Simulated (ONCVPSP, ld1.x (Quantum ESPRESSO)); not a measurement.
Pseudopotentials across the periodic table

Generated with ld1.x 7.5 (TM, RRKJ, ultrasoft, PAW), atompaw 4.2 or ONCVPSP 4.0.1. The cutoff is in Ry: for ld1.x and atompaw files where the sum of valence levels is converged to 10 mRy in a Bessel basis, for ONCV files where the hardest occupied wave has 1 mHa per electron of residual kinetic energy. The error is the largest all-electron minus pseudo excitation energy over each file’s own test configurations (ionisations up to +4, promotions, holes and added fractions of an electron), all of which were solved. The labels leave out finer settings (local radius, basis sizes, second energies), which also bear on the numbers. Spin-polarised tests are not counted. The rows are a selection from randomly drawn settings: files with unsolved tests, undetermined cutoffs or missed reference levels are left out.

| element | potential | cutoff (Ry) | largest error (meV) | bound ghosts |
| --- | --- | --- | --- | --- |
| Ca | ONCV, PBE, scalar-relativistic, rc 1.80/1.40/1.40 (spd), local d, core correction yes, reference 3s2 3p6 4s2, qcut 6.2/9.6/6.5, projectors 2/2/0 | 44 | -3.9 | none |
| Ni | ONCV, PBE, scalar-relativistic, rc 1.40/1.15/1.05 (spd), local smoothed, core correction yes, reference 3s2 3p6 3d8 4s1.5 4p0.5, qcut 9.4/15/12.3, projectors 3/3/2 | 141 | +12 | none |
| Ru | ONCV, LDA (Perdew-Wang 92), scalar-relativistic, rc 2.60/2.45/2.15 (spd), local smoothed, core correction yes, reference 4d7 5s1, qcut 2.4/2.8/8.7, projectors 3/2/2 | 42 | -302 | none |
| Ta | ONCV, PBEsol, scalar-relativistic, rc 3.00/2.00/2.70 (spd), local smoothed, core correction no, reference 5p6 5d3 6s2, qcut 1.8/8.1/6.8, projectors 2/1/2 | 38 | -29 | none |
| Fr | ONCV, PBE, scalar-relativistic, rc 2.80/2.25/2.70 (spd), local smoothed, core correction yes, reference 6s2 6p6 7s0.75, qcut 3.4/3.3/4.2, projectors 2/1/2 | 38 | -1.3 | none |
| Np | ONCV, PBE, scalar-relativistic, rc 2.20/2.85/2.75/1.95 (spdf), local smoothed, core correction no, reference 5f3.5 6s2 6p6 6d1.5 7s2, qcut 5.3/4.6/3.2/9.8, projectors 2/2/2/2 | 69 | -11 | none |
| Bk | ONCV, PBE, non-relativistic, rc 2.70/2.25/3.70 (spd), local smoothed, core correction yes, reference 6s2 6p6 6d1 7s2, qcut 4.8/7.6/3.8, projectors 2/2/2 | 31 | +34 | none |

Question: Fill in the row for Zr: ONCV, PBEsol, fully relativistic, rc 1.65/2.15/1.90 (spd), local smoothed, core correction yes, reference 4s2 4p6 4d2 5s2, qcut 5.5/7.1/6, projectors 2/3/3.

Answer: cutoff 29 Ry, largest error -84 meV, bound ghosts: none.

Question: Fill in the row for Pa: RRKJ, PBE, scalar-relativistic, rc 3.15/2.20/2.85/1.90 (spdf), local s, core correction yes, reference 5f2 6p6 6d1 7s2 7p0.

Answer: cutoff 55 Ry, largest error -303 meV, bound ghosts: none.

Cost: 9 timed runs behind this took 4.3 to 10 s of wall time each (median 5.7 s), on one thread (processor not recorded).
